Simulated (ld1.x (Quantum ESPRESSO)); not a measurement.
**samarium: RRKJ pseudisation with PBEsol, scalar-relativistic reference atom.**

ld1.x (Quantum ESPRESSO) 7.5 input, shortened:

```
&input
   title='Sm', zed=62., rel=1, dft='PBESOL', iswitch=3,
   config='[Xe] 4f6 5d0 6s2 6p0'
 /
 &inputp
   pseudotype=2, tm=.false., rho0=0.001, lloc=-2, rcloc=0.70,
   nlcc=.true., rcore=0.60
 /
4
6S  1  0   2.00   0.00  2.85  2.85  0.0
5P  2  1   6.00   0.00  2.80  2.80  0.0
5D  3  2   0.00   0.00  3.95  3.95  0.0
4F  4  3   6.00   0.00  0.85  0.85  0.0
 &test
   configts(1)='4f6 5p6 5d0 6s2 6p0'
 /
```

(1) Is a potential produced?

## Answers

(1) No. ld1.x (Quantum ESPRESSO) 7.5 stopped with "compute_chi: n is too large": the Bessel-function wave could not be built (negative determinant in compute_phi), and the routine for χ then failed on it.

Time and hardware: the calculation behind this lasted 0.68 s of wall time on one thread (processor not recorded).
